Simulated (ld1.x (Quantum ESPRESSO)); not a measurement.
# Ti: PAW pseudisation with PBE, scalar-relativistic reference atom.

Input for ld1.x (Quantum ESPRESSO) 7.5:

```
&input
   title='Ti', zed=22., rel=1, dft='PBE', iswitch=3,
   config='[Ar] 3d2 4s1 4p0',
   nld=3, rlderiv=2.50, eminld=-7.0, emaxld=5.0, deld=0.02
 /
 &inputp
   pseudotype=3, lpaw=.true., tm=.true., lloc=-1, rcloc=1.45,
   nlcc=.true., new_core_ps=.true., rcore=1.40,
   which_augfun='BG', rmatch_augfun=1.15,
   file_pseudopw='Ti.UPF', file_wfcaegen='ae.wfc', file_wfcncgen='nc.wfc', file_beta='beta', file_chi='chi', file_wfcusgen='us.wfc'
 /
6
3S  1  0   2.00   0.00  1.35  1.85  0.0
4S  2  0   1.00   0.00  1.35  1.85  0.0
3P  2  1   6.00   0.00  1.45  1.85  0.0
4P  3  1   0.00   0.00  1.45  1.85  0.0
3D  3  2   2.00   0.00  1.85  2.30  0.0
3D  3  2   0.00   0.45  1.85  2.30  0.0
 &test
   configts(1)='3s2 3p6 3d2 4s1 4p0'
 /
```

Command:

```bash
ld1.x < Ti.in > Ti.out
```

Output (shortened: banner, matrices, multipoles, cross overlaps and the repeated all-electron block are left out):

```
Program LD1 v.7.5
     --------------------------- All-electron run ----------------------------

     Ti
     scalar relativistic calculation

     atomic number is 22.00
     dft =PBE   lsd =0 sic =0 latt =0  beta=0.20 tr2=1.0E-14
     Exchange-correlation= PBE
                           (   1   4   3   4   0   0   0)
     mesh =1177 r(mesh) = 100.37945 a.u. xmin = -7.00 dx = 0.01250
     1 Ry =  13.60569312 eV, c = 137.03599908

     n l     nl                  e(Ry)          e(Ha)          e(eV)
     1 0     1S 1( 2.00)      -358.3996      -179.1998     -4876.2746
     2 0     2S 1( 2.00)       -39.9965       -19.9982      -544.1796
     2 1     2P 1( 6.00)       -33.1857       -16.5929      -451.5150
     3 0     3S 1( 2.00)        -5.1389        -2.5694       -69.9180
     3 1     3P 1( 6.00)        -3.3921        -1.6960       -46.1517
     3 2     3D 1( 2.00)        -0.8355        -0.4178       -11.3676
     4 0     4S 1( 1.00)        -0.7608        -0.3804       -10.3506
     4 1     4P 1( 0.00)        -0.4855        -0.2427        -6.6054

     final scf error:  1.2E-15 reached in  22 iterations

     Etot =   -1706.591160 Ry,    -853.295580 Ha,  -23219.355615 eV

     Ekin =    1720.988062 Ry,     860.494031 Ha,   23415.235435 eV
     Encl =   -4046.328095 Ry,   -2023.164047 Ha,  -55053.098335 eV
     Eh   =     702.271483 Ry,     351.135742 Ha,    9554.890290 eV
     Exc  =     -83.522610 Ry,     -41.761305 Ha,   -1136.383006 eV

     normalization and overlap integrals

     s(1S/1S) =  1.000000  <r> =   0.0696  <r2> =    0.0065  r(max) =   0.0455
     s(2S/2S) =  1.000000  <r> =   0.3249  <r2> =    0.1248  r(max) =   0.2682
     s(2P/2P) =  1.000000  <r> =   0.2899  <r2> =    0.1037  r(max) =   0.2196
     s(3S/3S) =  1.000000  <r> =   1.0073  <r2> =    1.1705  r(max) =   0.8685
     s(3P/3P) =  1.000000  <r> =   1.0858  <r2> =    1.3890  r(max) =   0.9016
     s(3D/3D) =  1.000000  <r> =   1.5190  <r2> =    3.0301  r(max) =   0.9841
     s(4S/4S) =  1.000000  <r> =   3.1899  <r2> =   11.5793  r(max) =   2.7427
     s(4P/4P) =  1.000000  <r> =   3.9472  <r2> =   17.8085  r(max) =   3.3500

     ------------------------ End of All-electron run ------------------------

     --------------------- Generating PAW atomic setup --------------------

      Generating local potential from pseudized AE potential:
      Matching radius rcloc =   1.4500

      Local pseudo, rcloc= 1.468 Estimated cut-off energy=    11.19 Ry

      Computing core charge for nlcc:

       r > 1.41 : true rho core
      Core charge pseudized with two Bessel functions
      Integrated core pseudo-charge :   0.02
      Wfc-us  3S rcutus= 1.839  Estimated cut-off energy=    16.40 Ry
      Wfc-us  4S rcutus= 1.839  Estimated cut-off energy=    33.94 Ry
      Wfc-us  3P rcutus= 1.839  Estimated cut-off energy=    25.04 Ry
      Wfc-us  4P rcutus= 1.839  Estimated cut-off energy=    47.30 Ry
      Wfc-us  3D rcutus= 2.302  Estimated cut-off energy=    22.01 Ry
      Wfc-us  3D rcutus= 2.302  Estimated cut-off energy=    40.44 Ry

     Required augmentation: BG   radius:    1.150000
     Message from routine us2paw:
     WARNING: using Bloechl style augmentation functions is not a good idea, as analytical overlap are not implemented in pwscf: use BESSEL or GAUSS instead.
     Message from routine us2paw:
     WARNING: using Bloechl style augmentation functions is not a good idea, as analytical overlap are not implemented in pwscf: use BESSEL or GAUSS instead.
     Message from routine us2paw:
     WARNING: using Bloechl style augmentation functions is not a good idea, as analytical overlap are not implemented in pwscf: use BESSEL or GAUSS instead.
     Message from routine us2paw:
     WARNING: using Bloechl style augmentation functions is not a good idea, as analytical overlap are not implemented in pwscf: use BESSEL or GAUSS instead.
     [... 1 repeated lines left out ...]
     WARNING: using Bloechl style augmentation functions is not a good idea, as analytical overlap are not implemented in pwscf: use BESSEL or GAUSS instead.
     [... 1 repeated lines left out ...]
     WARNING: using Bloechl style augmentation functions is not a good idea, as analytical overlap are not implemented in pwscf: use BESSEL or GAUSS instead.
     [... 1 repeated lines left out ...]
     WARNING: using Bloechl style augmentation functions is not a good idea, as analytical overlap are not implemented in pwscf: use BESSEL or GAUSS instead.
     [... 1 repeated lines left out ...]
     WARNING: using Bloechl style augmentation functions is not a good idea, as analytical overlap are not implemented in pwscf: use BESSEL or GAUSS instead.
     [... 1 repeated lines left out ...]
     WARNING: using Bloechl style augmentation functions is not a good idea, as analytical overlap are not implemented in pwscf: use BESSEL or GAUSS instead.
     [... 1 repeated lines left out ...]
     WARNING: using Bloechl style augmentation functions is not a good idea, as analytical overlap are not implemented in pwscf: use BESSEL or GAUSS instead.
     [... 1 repeated lines left out ...]
     WARNING: using Bloechl style augmentation functions is not a good idea, as analytical overlap are not implemented in pwscf: use BESSEL or GAUSS instead.
     [... 1 repeated lines left out ...]
     WARNING: using Bloechl style augmentation functions is not a good idea, as analytical overlap are not implemented in pwscf: use BESSEL or GAUSS instead.
     [... 1 repeated lines left out ...]
     WARNING: using Bloechl style augmentation functions is not a good idea, as analytical overlap are not implemented in pwscf: use BESSEL or GAUSS instead.
     [... 1 repeated lines left out ...]
     WARNING: using Bloechl style augmentation functions is not a good idea, as analytical overlap are not implemented in pwscf: use BESSEL or GAUSS instead.
     [... 1 repeated lines left out ...]
     WARNING: using Bloechl style augmentation functions is not a good idea, as analytical overlap are not implemented in pwscf: use BESSEL or GAUSS instead.
     [... 1 repeated lines left out ...]
     WARNING: using Bloechl style augmentation functions is not a good idea, as analytical overlap are not implemented in pwscf: use BESSEL or GAUSS instead.
     [... 1 repeated lines left out ...]
     WARNING: using Bloechl style augmentation functions is not a good idea, as analytical overlap are not implemented in pwscf: use BESSEL or GAUSS instead.
     [... 1 repeated lines left out ...]
     WARNING: using Bloechl style augmentation functions is not a good idea, as analytical overlap are not implemented in pwscf: use BESSEL or GAUSS instead.
     [... 1 repeated lines left out ...]
     WARNING: using Bloechl style augmentation functions is not a good idea, as analytical overlap are not implemented in pwscf: use BESSEL or GAUSS instead.
     [... 1 repeated lines left out ...]
     WARNING: using Bloechl style augmentation functions is not a good idea, as analytical overlap are not implemented in pwscf: use BESSEL or GAUSS instead.
     [... 1 repeated lines left out ...]
     WARNING: using Bloechl style augmentation functions is not a good idea, as analytical overlap are not implemented in pwscf: use BESSEL or GAUSS instead.
     [... 1 repeated lines left out ...]
     WARNING: using Bloechl style augmentation functions is not a good idea, as analytical overlap are not implemented in pwscf: use BESSEL or GAUSS instead.
     [... 1 repeated lines left out ...]
     WARNING: using Bloechl style augmentation functions is not a good idea, as analytical overlap are not implemented in pwscf: use BESSEL or GAUSS instead.
     [... 1 repeated lines left out ...]
     WARNING: using Bloechl style augmentation functions is not a good idea, as analytical overlap are not implemented in pwscf: use BESSEL or GAUSS instead.
     [... 1 repeated lines left out ...]
     WARNING: using Bloechl style augmentation functions is not a good idea, as analytical overlap are not implemented in pwscf: use BESSEL or GAUSS instead.
     [... 1 repeated lines left out ...]
     WARNING: using Bloechl style augmentation functions is not a good idea, as analytical overlap are not implemented in pwscf: use BESSEL or GAUSS instead.
     Gaussians generated with zeta:    23.396148

     Estimated PAW energy = -182.669465 Ryd

     ------------------- End of pseudopotential generation -------------------

     Computing logarithmic derivative in   2.49734
     Computing logarithmic derivative in   2.49734
     Computing the partial wave expansion
     R is outside the sphere for l=    0 j= 0.00
     R is outside the sphere for l=    0 j= 0.00
     R is outside the sphere for l=    1 j= 0.00
     R is outside the sphere for l=    1 j= 0.00
     R is outside the sphere for l=    2 j= 0.00
     R is outside the sphere for l=    2 j= 0.00

     ---------------------- Testing the pseudopotential ----------------------

     Ti
     scalar relativistic calculation

     atomic number is 22.00   valence charge is 12.00
     dft = SLA  PW   PBX  PBC   lsd =0 sic =0 latt =0  beta=0.20 tr2=1.0E-14
     mesh =1177 r(mesh) = 100.37945 xmin = -7.00 dx = 0.01250

     n l     nl             e AE (Ry)        e PS (Ry)    De AE-PS (Ry)
     1 0     3S   1( 2.00)       -5.13888       -5.13886       -0.00002
     2 1     3P   1( 6.00)       -3.39209       -3.39208       -0.00001
     3 2     3D   1( 2.00)       -0.83550       -0.83551        0.00000
     2 0     4S   1( 1.00)       -0.76075       -0.76075       -0.00001
     3 1     4P   1( 0.00)       -0.48549       -0.48548       -0.00001

     eps = 2.8E-15  iter = 10

     Etot =   -1706.591160 Ry,    -853.295580 Ha,  -23219.355615 eV
     Etotps =  -182.669460 Ry,     -91.334730 Ha,   -2485.344614 eV

     Ekin =     136.363247 Ry,      68.181623 Ha,    1855.316492 eV
     Encl =    -322.436258 Ry,    -161.218129 Ha,   -4386.968783 eV
     Ehrt =      86.926274 Ry,      43.463137 Ha,    1182.692203 eV
     Ecxc =     -83.522722 Ry,     -41.761361 Ha,   -1136.384526 eV
     (Ecc =      -0.005041 Ry,      -0.002520 Ha,      -0.068583 eV)

     ---------------------- End of pseudopotential test ----------------------
```

The ghost test of this file was not conclusive. Its overlap operator is not positive definite in a basis up to 400 Ry (lowest eigenvalue p -76699.73), so the file is unfit for use: the generalised eigenproblem breaks down once the basis is large enough, and its test numbers describe a broken file.

Generation and configuration tests took about 1.6 s on one core of a shared server CPU.

Transferability test of the new file with ld1.x, input:

```
&input
   title='Ti', zed=22., rel=1, dft='PBE', iswitch=2,
   config='[Ar] 3d2 4s1 4p0'
 /
 &test
   file_pseudo='Ti.UPF', nconf=8,
   configts(1)='3s2 3p6 3d2 4s1 4p0',
   configts(2)='3s2 3p6 3d2 4s2 4p0',
   configts(3)='3s2 3p6 3d2 4s0 4p0',
   configts(4)='3s2 3p6 3d1 4s0 4p0',
   configts(5)='3s2 3p6 3d2 4s1.5 4p0',
   configts(6)='3s2 3p6 3d0 4s0 4p0',
   configts(7)='3s2 3p6 3d2.5 4s1.5 4p0',
   configts(8)='3s2 3p6 3d3 4s0 4p0'
 /
```

```bash
ld1.x < Ti.test.in > Ti.test.out
```

Pseudopotential blocks of its output, shortened (energy terms left out; the distinct warnings before each block abridged to one line each):

```
     ---------------------- Testing the pseudopotential ----------------------

     n l     nl             e AE (Ry)        e PS (Ry)    De AE-PS (Ry)
     1 0     3S   1( 2.00)       -5.13888       -5.13886       -0.00002
     2 1     3P   1( 6.00)       -3.39209       -3.39208       -0.00001
     3 2     3D   1( 2.00)       -0.83550       -0.83551        0.00000
     2 0     4S   1( 1.00)       -0.76075       -0.76075       -0.00001
     3 1     4P   1( 0.00)       -0.48549       -0.48548       -0.00001

     eps = 3.0E-15  iter = 10

     Etot =   -1706.591160 Ry,    -853.295580 Ha,  -23219.355616 eV
     Etotps =  -182.669460 Ry,     -91.334730 Ha,   -2485.344614 eV

     ---------------------- End of pseudopotential test ----------------------

          ---------------------- Testing the pseudopotential ----------------------

     n l     nl             e AE (Ry)        e PS (Ry)    De AE-PS (Ry)
     1 0     3S   1( 2.00)       -4.60347       -4.60744        0.00398
     2 1     3P   1( 6.00)       -2.85621       -2.86836        0.01215  !
     3 2     3D   1( 2.00)       -0.31302       -0.33698        0.02397  !
     2 0     4S   1( 2.00)       -0.32830       -0.32559       -0.00271
     3 1     4P   1( 0.00)       -0.10777       -0.10637       -0.00139

     eps = 5.7E-15  iter = 31

     Etot =   -1707.131133 Ry,    -853.565567 Ha,  -23226.702321 eV
     Etotps =  -183.207831 Ry,     -91.603915 Ha,   -2492.669525 eV
     dEtot_ae =      -0.539973 Ry
     dEtot_ps =      -0.538371 Ry,   Delta E=      -0.001602 Ry

     ---------------------- End of pseudopotential test ----------------------

          Warning: n=1, l=0 expected 0 nodes, found 1
     ---------------------- Testing the pseudopotential ----------------------

     n l     nl             e AE (Ry)        e PS (Ry)    De AE-PS (Ry)
     1 0     3S   1( 2.00)       -5.77330       -5.76868       -0.00462
     2 1     3P   1( 6.00)       -4.02515       -4.00884       -0.01631  !
     3 2     3D   1( 2.00)       -1.44648       -1.41847       -0.02801  !
     2 0     4S   1( 0.00)       -1.24186       -1.24944        0.00757  !
     3 1     4P   1( 0.00)       -0.91224       -0.92025        0.00801  !

     eps = 4.6E-15  iter = 34

     Etot =   -1705.593615 Ry,    -852.796807 Ha,  -23205.783315 eV
     Etotps =  -181.668736 Ry,     -90.834368 Ha,   -2471.729066 eV
     dEtot_ae =       0.997546 Ry
     dEtot_ps =       1.000724 Ry,   Delta E=      -0.003179 Ry

     ---------------------- End of pseudopotential test ----------------------
```

The test run then stopped with an error in new_paw_hamiltonian: “negative rho”.
